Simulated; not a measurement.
A set of 12 reactions (group exchange), with CCSD(T)/CBS values in kJ/mol:

```csv
reaction,ΔE
`CC(Cl)BS` + `CC(C)[O][AlH][Cl]` → `SB[O][AlH][Cl]` + `CC(C)C(C)Cl`,-168.3
`C=CC[SiH](OC)OC` + `C=C` → `C=CCC=C` + `CO[SiH2]OC`,34.3
`CNB(C)N` + SiH₄ → `CNB(C)[SiH3]` + NH₃,96.2
`BN[SiH2]O` + `CO[SiH3]` → `CO[SiH2][SiH2]O` + `BN`,75.1
`CCC(O)S` + `C=C(O)F` → `CC/C=C(/O)F` + `OCS`,21.6
`B[CH](Cl)[GaH2]` + `COC` → `CO[CH2][GaH2]` + `BCCl`,71.7
`[SiH3]S[SiH2]Cl` + `CCSS` → `CCS[SiH2]Cl` + `[SiH3]SS`,21.9
`C=NBCCl` + `COC[SeH]` → `C=NB[SeH]` + `COCCCl`,-60.6
`F[Si]1([GeH3])CS1` + SiH₄ → `F[Si]1([SiH3])CS1` + GeH₄,16.0
`N#C[SiH2]C#N` + BH₃ → `B[SiH2]C#N` + `C#N`,37.2
`[AlH2][C]1([SiH3])BC1` + CH₄ → `CC1([SiH3])BC1` + `[AlH3]`,109.6
`C=[C]([GeH3])[SeH]` + CH₃OH → `C=C([SeH])CO` + GeH₄,13.6
```

Computed with an electronic-structure code on PBE0-D4/def2-TZVP structures; ΔE is electronic, products minus reactants. CCSD(T)/CBS adds triple-zeta CCSD(T) − MP2 to the extrapolated MP2 energy (def2 sets, frozen cores). This one scheme is used for every species. DFT in def2-TZVPP. B3LYP here is the variant with VWN-RPA as its local correlation; programs differ in this. For Ga, Ge, Se outer-core shells are correlated without core-valence functions, which leaves a few kJ/mol of doubt a bond. Scalar relativity is left out up to krypton. One conformer a species, not always the lowest. Close contacts that the SMILES don't draw, and that count in the energies: Ga···Cl 2.52 Å in `B[CH](Cl)[GaH2]`.

Question: Give the mean, mean absolute and largest difference (level minus CCSD(T)/CBS, kJ/mol) for: PBE-D4, r2SCAN-D4, PBE0-D4, B3LYP-D4, ωB97X-V, ωB97M-V, PBE, r2SCAN, B3LYP, HF/def2-TZVPP, CCSD(T)/def2-TZVPP, HF/def2-QZVPP, SCS-MP2/def2-QZVPP, MP2/CBS(def2). (Estimate.)

Answer: the program gave:
| level | mean | mean absolute | largest |
| --- | --- | --- | --- |
| PBE-D4 | -2.2 | 7.8 | -23.9 |
| r2SCAN-D4 | 0.7 | 4.3 | 8.7 |
| PBE0-D4 | -2.6 | 4.9 | -16.4 |
| B3LYP-D4 | -0.4 | 3.7 | 8.5 |
| ωB97X-V | -2.5 | 4.2 | -11.0 |
| ωB97M-V | 0.5 | 2.8 | 7.3 |
| PBE | -3.1 | 7.9 | -23.7 |
| r2SCAN | 0.5 | 4.2 | 8.3 |
| B3LYP | -1.9 | 5.2 | -10.8 |
| HF/def2-TZVPP | -3.7 | 11.6 | -36.3 |
| CCSD(T)/def2-TZVPP | -0.2 | 1.0 | -2.0 |
| HF/def2-QZVPP | -3.7 | 12.0 | -36.9 |
| SCS-MP2/def2-QZVPP | 1.1 | 4.2 | 10.9 |
| MP2/CBS(def2) | 2.6 | 4.2 | 9.4 |

The largest T1 diagnostic in the set is 0.014, for `N#C[SiH2]C#N` (customary mark 0.02).

CCSD(T)/CBS is a level of theory with its own doubt, and the functionals carry their triple-zeta basis error, so these figures describe this set and don't rank the functionals.

Wall times of runs on species here (3 to 20 atoms): PBE-D4/def2-TZVPP single point (46 runs), 0.3 to 12 s each on 2 to 4 threads, plus one NVIDIA H100 GPU for 3 of the runs; B97M-V/def2-TZVPP single point (32 runs), 0.85 to 25 s each on 2 to 4 threads, plus one NVIDIA H100 GPU for 2 of the runs; wB97M-V/def2-TZVPP single point (46 runs), 0.9 to 35 s each on 2 to 4 threads, plus one NVIDIA H100 GPU for 3 of the runs; PBE0-D4/def2-TZVP vibrational analysis (30 runs), 1.7 s to 4.3 min each on 2 to 4 threads, plus one NVIDIA H100 GPU for one of the runs. They ran on various AMD EPYC, Arm Neoverse and Intel Xeon processors (where recorded). Some hosts and some GPUs were shared with other jobs. The program was a development build.
